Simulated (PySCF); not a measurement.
Delta-SCF ions had no search for a lower state. Excitations are Tamm–Dancoff values on a coarser integration grid. The basis has no diffuse functions, so Rydberg states are missing or too high.

## CH₄S₃, SMILES `CSSS` (C–S–S–S torsion 83°, S–S–S–H torsion -91°) (charge 0, multiplicity 1)

The numbers are results of ωB97X-D3(BJ)/def2-TZVP // B3LYP-D3(BJ)/def2-TZVP (PySCF), not measurements.

```
Quantity                                                   Value
--------------------------------------  ------------------------
HOMO                                                    -9.35 eV
dipole moment                                             2.54 D
HOMO–LUMO gap                                           10.31 eV
LUMO                                                     0.96 eV
S1 excitation (TDA)                                      4.86 eV
S1 oscillator strength                                     0.012
T1 excitation (TDA)                                      4.05 eV
S1–T1 gap (TDA)                                          0.80 eV
vertical ionisation energy (Delta-SCF)                   9.21 eV
total energy                                        -33611.91 eV
cost                                    roughly 2.8 core-minutes
```

```xyz
8

C     -1.3096    -0.1117    -0.3252
S     -0.3764     1.3897    -0.7486
S      1.3310     1.1912     0.3692
S      2.6344    -0.0453    -0.6842
H     -2.2703    -0.0313    -0.8353
H     -1.4698    -0.1747     0.7490
H     -0.7864    -0.9954    -0.6869
H      2.2472    -1.2226    -0.1554
```
